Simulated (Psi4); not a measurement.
Here is a job for Psi4.
```
memory 2 GB

molecule mol {
-1 2
C     1.789616    0.607370   -0.177484
C     0.836877   -0.343228    0.593321
C    -0.585416   -0.385536    0.073627
C    -1.395020    0.866739    0.369640
O    -0.897984   -1.150200   -0.946666
H     2.815315    0.560840    0.206518
H     1.439813    1.635704   -0.095729
H     1.796552    0.329602   -1.229111
H     1.259942   -1.352352    0.532575
H     0.844227   -0.032887    1.651484
H    -1.075464    1.763920   -0.201119
H    -1.329792    1.132601    1.433959
H    -2.443059    0.692106    0.120124
}

set {
  basis def2-svp
  reference uhf
  freeze_core true
  mp2_type conv
  scf_type pk
  puream true
  d_convergence 1e-8
}

energy('mp2')
print_variables()
```

Question: Give the SCF-reference <S^2> at the level Psi4 with MP2/def2-SVP.

Answer: 0.767

Question: Predict the MP2 correlation energy from MP2/def2-SVP.

Answer: -0.7494 Eh

Question: Give the total energy at the level MP2/def2-SVP.

Answer: -231.4861 Eh

A gas-phase anion may not be bound at this level; its values then depend on the basis.

These values belong to the state on which the SCF converged, which isn't shown to be the lowest.
